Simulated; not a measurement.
Results of a calculation; reference values are marked as such.
Isoelectronic series with 51 electrons, each ion in its NIST ground configuration. Level of theory: scalar-relativistic Kohn-Sham, BLYP, spin-unpolarised, spherical densities, finite nucleus; Fermi nuclear charge, rms radius of each element as measured or else 0.836 A^(1/3) + 0.57 fm (a radial shooting solver on a logarithmic mesh with Libxc functionals). Total energies (hartree) and mean radii <r> (bohr):

ion	configuration	E (hartree)	4f	4d	4p
Hg29+	[Kr] 4d10 4f5	-19210.7642	0.3970	0.4114	0.4030
Tl30+	[Kr] 4d10 4f5	-19795.8615	0.3875	0.4030	0.3953
Pb31+	[Kr] 4d10 4f5	-20391.6529	0.3785	0.3949	0.3879
Bi32+	[Kr] 4d10 4f5	-20998.2942	0.3700	0.3872	0.3808
Po33+	[Kr] 4d10 4f5	-21615.8640	0.3618	0.3798	0.3738
At34+	[Kr] 4d10 4f5	-22244.6811	0.3541	0.3726	0.3672
Rn35+	[Kr] 4d10 4f5	-22884.3333	0.3467	0.3657	0.3607
Fr36+	[Kr] 4d10 4f5	-23535.7249	0.3396	0.3591	0.3544
Ra37+	[Kr] 4d10 4f5	-24198.6080	0.3328	0.3527	0.3484
Ac38+	[Kr] 4d10 4f5	-24873.4523	0.3263	0.3465	0.3425
Th39+	[Kr] 4d10 4f5	-25559.6160	0.3201	0.3405	0.3368
Pa40+	[Kr] 4d10 4f5	-26258.5603	0.3141	0.3347	0.3313
U41+	[Kr] 4d10 4f5	-26968.7527	0.3083	0.3292	0.3259
Np42+	[Kr] 4d10 4f5	-27692.5510	0.3028	0.3238	0.3207
Pu43+	[Kr] 4d10 4f5	-28427.6868	0.2974	0.3185	0.3156

Cost: 15 timed runs behind this took 0.09 s of wall time each, on one thread (processor not recorded).
